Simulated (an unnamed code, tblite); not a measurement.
Species of one formula, C4H12Be2 (singlet), each relaxed with PBE-D4/def2-SVP in the unnamed code.

The xTB rows come from tblite. Correlated methods freeze 4 core orbitals.

Other spin states weren't relaxed.

A:

```xyz
18

Be   -0.047    1.165   -0.322
Be   -0.589   -0.239    1.029
C     0.423    2.321   -1.472
C     1.254    1.741   -2.639
C    -1.029   -1.439    2.147
C    -0.496   -2.846    1.795
H     0.597    0.651    0.916
H    -1.228    0.268   -0.215
H    -0.479    2.829   -1.887
H     1.008    3.131   -0.977
H     0.696    0.963   -3.202
H     1.550    2.516   -3.380
H     2.195    1.267   -2.286
H    -2.139   -1.483    2.236
H    -0.667   -1.158    3.163
H    -0.870   -3.200    0.810
H    -0.795   -3.615    2.541
H     0.614   -2.872    1.743
```

B:

Cartesian coordinates in Å:
```
Be -0.563 0.779 0.298
Be 0.663 -0.747 -0.173
C -1.920 1.809 0.246
C 1.004 1.004 -0.645
C 1.234 -2.122 -1.001
C -0.384 -0.731 1.341
H -2.047 2.322 -0.733
H -1.845 2.626 1.002
H -2.879 1.289 0.465
H 2.056 0.651 -0.513
H 0.888 1.240 -1.721
H 0.979 1.982 -0.106
H 1.023 -2.060 -2.094
H 2.341 -2.236 -0.928
H 0.799 -3.083 -0.648
H -0.598 0.017 2.142
H 0.489 -1.307 1.734
H -1.241 -1.433 1.335
```

Q: Estimate their order by electronic energy at PBE-QIDH/def2-TZVP, counted from the lowest.

A: B (0.0) < A (95.8), in kJ/mol.

Q: Do the other levels pick the same lowest one?

A: Not GFN1-xTB, GFN2-xTB. Energies above each level's lowest (kJ/mol):

| level | A | B |
| --- | --- | --- |
| GFN1-xTB | 0.0 | 142.8 |
| GFN2-xTB | 0.0 | 160.0 |
| HF/def2-SVP | 24.0 | 0.0 |
| HF/def2-TZVP | 52.6 | 0.0 |
| PBE-D4/def2-SVP | 83.9 | 0.0 |
| PBE-D4/def2-TZVP | 100.7 | 0.0 |
| r2SCAN-D4/def2-TZVP | 109.0 | 0.0 |
| B97M-V/def2-TZVP | 87.3 | 0.0 |
| PBE0-D4/def2-SVP | 78.6 | 0.0 |
| PBE0-D4/def2-TZVP | 97.9 | 0.0 |
| BHLYP-D4/def2-TZVP | 83.0 | 0.0 |
| PBE-QIDH/def2-TZVP | 95.8 | 0.0 |
| MP2/def2-SVP | 48.7 | 0.0 |
| MP2/def2-TZVP | 100.0 | 0.0 |
| CCSD/def2-SVP | 35.8 | 0.0 |
| CCSD(T)/def2-SVP | 37.3 | 0.0 |
Point groups (tolerance 0.1 Å): A C2v, B not assigned. From def2-SVP to def2-TZVP the PBE0 values move by up to 19.2 kJ/mol, so results in the small set are rough.

Timing (inputs of 18 atoms): wall time on AMD EPYC 9R45. For example: PBE-D4/def2-TZVP single point in the unnamed code (2 runs), 1.1 to 1.2 s each on 4 threads; MP2/def2-TZVP single point in the unnamed code (2 runs), 1.2 to 1.9 s each on 4 threads; CCSD(T)/def2-SVP single point in the unnamed code (2 runs), 6 s each on 4 threads. The times give a sense of scale, and aren't a controlled comparison. The hosts were shared, so the times are rough. The unnamed code was a development build.
